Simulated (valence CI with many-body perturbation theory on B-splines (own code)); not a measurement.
Results of a calculation; reference values are marked as such.
**Ac81+: magnetic and hyperfine properties of the levels**

Method: relativistic CI+MBPT: six valence electrons over a frozen Dirac-Fock core [He], a basis of 9 s, 9 p, 8 d, 6 f, 3 g, 1 h functions for each j, with the one-electron correlation potential Σ1, the two-electron term Σ2, the three-electron term Σ3, Breit, model QED; selected CI, second order for the rest, scaled by the run's own slope (own B-spline code, finite nucleus).

No measured spectrum was set against this ion. As an estimate, large intervals hold to a few tenths of a per cent, small ones and those within an open d or f shell to about a per cent. Among the levels kept, up to 1900 cm⁻¹ of a level comes from second order outside the variational space, and about a tenth of that is noise between levels of different J, which matters for small intervals.

A/g_I is the dipole constant over the nuclear g factor μ/I (μ in nuclear magnetons, uniformly magnetised nucleus), B/Q the quadrupole constant per barn. Both hold the static response of the core; the bare values leave it out. Large factors of s and p1/2 electrons are usually good to 5 to 10 %; those of open d and f shells near neutrality can be off by tens of per cent, and small factors of p3/2, d and f electrons come from cancelling terms and can be off by a factor of two or in sign, in half-filled shells by more. B is blank for J = 1/2, where it vanishes, and for nearly pure S terms. Energies count from the lowest level. Levels with J = 0 are left out.

Levels are named by their leading jj configuration (3d3/2^4 stands for four electrons in 3d with j = 3/2), which in mixed levels can hold well under half, so a name can repeat and another be missing. Letters in brackets count levels of one name in rising energy.

| Level | E (Ry) | g | A/g_I (MHz) | A/g_I bare | B/Q (MHz/b) | B/Q bare |
| --- | --- | --- | --- | --- | --- | --- |
| (2s^2 2p1/2^2 2p3/2^2) J=2 | 0.0 | 1.285 | 1510000 | 1530000 | 94700 | 94800 |
| (2s^2 2p1/2 2p3/2^3) J=1 | 246.4 | 1.455 | -3000000 | -2950000 | -1550000 | -1550000 |
| (2s^2 2p1/2 2p3/2^3) J=2 | 247.7 | 1.105 | 6040000 | 6040000 | -3200000 | -3200000 |
| (2s 2p1/2^2 2p3/2^3) J=2 | 286.8 | 1.444 | 1.54e+07 | 1.53e+07 | -3080000 | -3090000 |
| (2s 2p1/2^2 2p3/2^3) J=1 | 295.0 | 1.130 | -1.24e+07 | -1.22e+07 | -1390000 | -1390000 |
| (2s 2p1/2 2p3/2^4) J=1 | 537.8 | 1.248 | 3.84e+07 | 3.81e+07 | -149000 | -149000 |
| (2s^2 2p1/2^2 2p3/2 3s) J=2 | 917.0 | 1.460 | 5210000 | 5210000 | 3070000 | 3080000 |
| (2s^2 2p1/2^2 2p3/2 3s) J=1 | 917.9 | 1.115 | -2180000 | -2120000 | 1550000 | 1550000 |
| (2s^2 2p1/2^2 2p3/2 3p1/2) J=1 | 929.3 | 1.447 | 432000 | 474000 | 1530000 | 1530000 |
| (2s^2 2p1/2^2 2p3/2 3p1/2) J=2 | 929.3 | 1.127 | 2590000 | 2610000 | 3050000 | 3050000 |
| (2s^2 2p1/2^2 2p3/2 3p3/2) J=3 | 1000.1 | 1.300 | 980000 | 1000000 | 4020000 | 4030000 |
| (2s^2 2p1/2^2 2p3/2 3p3/2) J=1 | 1000.2 | 1.307 | 976000 | 998000 | -1600000 | -1600000 |
| (2s^2 2p1/2^2 2p3/2 3p3/2) J=2 | 1003.0 | 1.297 | 983000 | 1000000 | 42500 | 42600 |
| (2s^2 2p1/2^2 2p3/2 3d3/2) J=2 | 1011.3 | 1.021 | 884000 | 899000 | -467 | -446 |
| (2s^2 2p1/2^2 2p3/2 3d3/2) J=3 | 1012.0 | 1.042 | 882000 | 897000 | 3220000 | 3220000 |
| (2s^2 2p1/2^2 2p3/2 3d3/2) J=1 | 1012.4 | 1.046 | 880000 | 895000 | -1290000 | -1300000 |
| (2s^2 2p1/2^2 2p3/2 3d5/2) J=4 | 1028.0 | 1.221 | 621000 | 633000 | 3240000 | 3240000 |
| (2s^2 2p1/2^2 2p3/2 3d5/2) J=2 | 1029.1 | 1.201 | 207000 | 209000 | -2140000 | -2140000 |
| (2s^2 2p1/2^2 2p3/2 3d5/2) J=3 | 1030.4 | 1.201 | 508000 | 517000 | -621000 | -621000 |
| (2s^2 2p1/2^2 2p3/2 3d5/2) J=1 | 1031.7 | 1.088 | -980000 | -1000000 | 355000 | 356000 |
| (2s^2 2p1/2 2p3/2^2 3s) J=2 [a] | 1162.4 | 1.563 | 2160000 | 2170000 | 133000 | 133000 |
| (2s^2 2p1/2 2p3/2^2 3s) J=1 [a] | 1163.6 | 1.281 | -6720000 | -6630000 | 35100 | 35100 |
| (2s^2 2p1/2 2p3/2^2 3s) J=3 | 1164.1 | 1.281 | 7030000 | 7020000 | -6180 | -6200 |
| (2s^2 2p1/2 2p3/2^2 3s) J=2 [b] | 1165.0 | 0.999 | 3660000 | 3690000 | -35300 | -35400 |
| (2s^2 2p1/2 2p3/2^2 3s) J=1 [b] | 1169.9 | 1.280 | 1.80e+07 | 1.79e+07 | -17600 | -17600 |
| (2s^2 2p1/2 2p3/2^2 3p1/2) J=1 [a] | 1174.2 | 1.618 | -4100000 | -4030000 | 52100 | 52200 |
| (2s^2 2p1/2 2p3/2^2 3p1/2) J=2 [a] | 1174.8 | 1.175 | 2590000 | 2610000 | 10700 | 10700 |
| (2s^2 2p1/2 2p3/2^2 3p1/2) J=3 | 1175.9 | 1.059 | 5280000 | 5290000 | -24500 | -24500 |
| (2s^2 2p1/2 2p3/2^2 3p1/2) J=2 [b] | 1180.3 | 1.278 | 2350000 | 2380000 | 78900 | 79000 |
| (2s^2 2p1/2 2p3/2^2 3p1/2) J=1 [b] | 1181.2 | 0.612 | 1.28e+07 | 1.27e+07 | -4100 | -4100 |
| (2s 2p1/2^2 2p3/2^2 3s) J=3 | 1197.4 | 1.509 | 1.32e+07 | 1.32e+07 | 249000 | 249000 |
| (2s 2p1/2^2 2p3/2^2 3s) J=2 [a] | 1200.3 | 1.343 | 1.31e+07 | 1.31e+07 | 127000 | 127000 |

Q: Take the isotope of mass number 227, with I = 3/2, μ = 1.1 μN and Q = 1.74 b. What is the hyperfine structure of (2s^2 2p1/2^2 2p3/2 3s) J=1?

A: From the table A = -1600000 MHz, B = 2700000 MHz. Shifts from the centre of gravity in MHz: F = 1/2: 7380000, F = 3/2: -1100000, F = 5/2: -1720000.

Cost: the calculation behind this took 4 min of wall time on one thread of Intel Xeon at 2.3 GHz. The host was shared with other jobs, which can slow a run.
